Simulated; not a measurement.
Values are calculated unless marked as measured or tabulated.
Problem. Species: the radium ion Ra49+. Configuration: [Kr] 4d3. Level of theory: scalar-relativistic Kohn-Sham, exchange-only LDA, spin-polarised, spherical densities, point nucleus; open shells are filled with parallel spins first (spin-orbit coupling, left out, can overturn this in heavy ions) (a radial shooting solver on a logarithmic mesh with Libxc functionals). Some entries of the table are withheld. Estimate them.

orbital  occ.  eigenvalue (eV)  r(max) (bohr)
1s up       1        -106651.4       0.008778
1s down     1        -106651.2       0.008778
2s up       1        -21630.20        0.05164
2s down     1        -21625.86        0.05164
2p up       3        -18616.16        0.04364
2p down     3        -18612.38        0.04364
3s up       1        -7153.798         0.1452
3s down     1        -7150.708         0.1452
3p up       3        -6302.412         0.1466
3p down     3        -6299.085         0.1466
3d up       5        -5536.531         0.1192
3d down     5        -5532.413         0.1192
4s up       1        -3293.459         0.3097
4s down     1        -3282.467         0.3096
4p up       3        -2981.038            (1)
4p down     3        -2970.204            (2)
4d up       3        -2678.032         0.3175
4d down     0        -2667.162         0.3174

Solution. 
(1) 4p up r(max) (bohr): 0.3235
(2) 4p down r(max) (bohr): 0.3234

Timing: the run behind this needed 0.21 s of wall time on one thread (processor not recorded).
